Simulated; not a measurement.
Input:

Input:
```yaml
crystal:
  periodic: [false, false, false]
  atoms:
    - {symbol: N, position_ang: [-0.00000000, -0.00000000, -1.25788699]}
    - {symbol: C, position_ang: [-0.00000000, -0.00000000, -0.07148921]}
    - {symbol: O, position_ang: [0.00000000, 0.00000000, 1.15426802]}
basis:
  gaussian:
    orbitals: 6-31G*
hamiltonian:
  xc: {name: PBE0}
total_charge: -1
```

Q: Predict the final energy.

A: -167.92039 Eh (PBE0/6-31G*).
